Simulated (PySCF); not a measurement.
Constitutional and geometric isomers with formula C2H8OSi. Isolated molecules, 0 K electronic values unless said otherwise. One relaxed conformer stands for each flexible species; it need not be the lowest. Strings in code marks are SMILES.

The S1 excitation (TDA) from two functionals at the same geometries (r2SCAN-D4/def2-TZVP), both in PySCF: PBE-D3(BJ)/def2-TZVP and r2SCAN-D4/def2-TZVP. Excitations are Tamm–Dancoff values on a coarser integration grid. The basis has no diffuse functions, so Rydberg states are missing or too high.

```tsv
species	r2SCAN-D4/def2-TZVP (eV)
`C[C@@H](O)[SiH3]` (Si–C–O–H torsion 178°)	7.02
`C[SiH2]CO` (C–Si–C–O torsion 173°, Si–C–O–H torsion -54°)	6.45
`C(O)C[SiH3]` (H–O–C–C torsion -62°, O–C–C–Si torsion -49°)	7.16
`O[SiH](C)C` (C–Si–O–H torsion 68°)	7.64
```

What does PBE-D3(BJ)/def2-TZVP give for each?


- `C[C@@H](O)[SiH3]` (Si–C–O–H torsion 178°): 6.19
- `C[SiH2]CO` (C–Si–C–O torsion 173°, Si–C–O–H torsion -54°): 5.70
- `C(O)C[SiH3]` (H–O–C–C torsion -62°, O–C–C–Si torsion -49°): 6.28
- `O[SiH](C)C` (C–Si–O–H torsion 68°): 6.74
Over these rows, drawn at random from the members with no instability flagged (it was tested for open shells, ions and some series alone), PBE minus r2SCAN-D4: mean -0.84 eV, from -0.89 eV to -0.76 eV.
